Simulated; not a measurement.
Here is a job for the program.
Input:
```yaml
crystal:
  periodic: [false, false, false]
  atoms:
    - {symbol: As, position_ang: [-0.00000000, -0.00000000, -1.07788890]}
    - {symbol: As, position_ang: [0.00000000, 0.00000000, 1.07788890]}
basis:
  gaussian:
    orbitals: pcseg-1.json
hamiltonian:
  xc: hf
total_charge: -1
magnetization: {spin_polarized: true, initial_magnetization: 1}
```
The basis file holds pcseg-1 in the JSON format of the Basis Set Exchange.

Q: Predict the total energy from the program with HF/pcseg-1.

A: -4467.8425 Eh

Q: Give the <S^2> at the level HF/pcseg-1.

A: 1.244

Q: Predict the number of basis functions from HF/pcseg-1.

A: 54

The energy and <S^2> are those of the lowest unrestricted solution found. It is strongly spin-contaminated: its <S^2> lies far above that of a pure doublet. A gas-phase anion may not be bound at this level; its values then depend on the basis.
